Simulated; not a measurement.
Reactions of `COC(F)OC`.

Computed with an electronic-structure code on PBE0-D4/def2-TZVP structures; ΔE is electronic, products minus reactants. CCSD(T)/CBS adds triple-zeta CCSD(T) − MP2 to the extrapolated MP2 energy (def2 sets, frozen cores). This one scheme is used for every species. Functionals use def2-TZVPP. Elements past krypton have def2 core potentials. For Te outer-core shells are correlated without core-valence functions, which leaves a few kJ/mol of doubt a bond. One conformer a species, not always the lowest.

```
                                 reaction  PBE-D4 (kcal/mol)  PBE0-D4 (kcal/mol)  r2SCAN-D4 (kcal/mol)  ωB97X-V (kcal/mol)
                  `COC(F)OC` → `OCC(O)CF`               -3.6                -4.1                  -2.5                -3.3
                `COC(F)OC` → `CC(O)(F)CO`              -18.0               -18.6                 -18.2               -17.9
         `COC(F)OC` + H₂ → `COCF` + CH₃OH               -8.7                -9.2                  -7.2                -8.3
          `COC(F)OC` + H₂ → `COCOC` + H–F              -10.7               -11.6                  -8.9               -10.0
`COC(F)OC` + H₂Te → `COC(F)[TeH]` + CH₃OH                6.2                 8.4                   8.9                 9.8
                  `COC(F)OC` → `CCOC(O)F`              -13.6               -13.9                 -13.3               -13.1
                  `COC(F)OC` → `CC(F)OCO`              -12.2               -12.2                 -11.8               -11.8
     `COC(F)OC` + H–F → `COC(F)F` + CH₃OH                1.3                 1.6                   1.0                 1.2
      `COC(F)OC` + CH₄ → `COC(C)OC` + H–F                2.9                 2.5                   4.7                 3.9
                `COC(F)OC` → `CCC(O)(O)F`              -26.4               -27.7                 -27.5               -26.6
```

**Question.** Give the CCSD(T)/CBS values in the same order. (An estimate is asked.)

**Answer.** Computed: -6.1, -20.3, -9.7, -13.6, 6.6, -14.0, -13.2, 3.2, -0.1, -28.8 kcal/mol.

Largest T1 diagnostic: 0.012, for `COC(F)[TeH]`.

Wall-clock times of runs on species here (2 to 16 atoms): PBE-D4/def2-TZVPP single point (16 runs), 0.1 to 4.2 s each on 2 to 4 threads, plus one NVIDIA H100 GPU for 7 of the runs; PBE0-D4/def2-TZVP vibrational analysis (10 runs), 0.15 s to 5.2 min each on 2 to 4 threads, plus one NVIDIA H100 GPU for 2 of the runs. They ran on various AMD EPYC and Arm Neoverse processors (where recorded). Some hosts and some GPUs were shared with other jobs. The program was a development build.
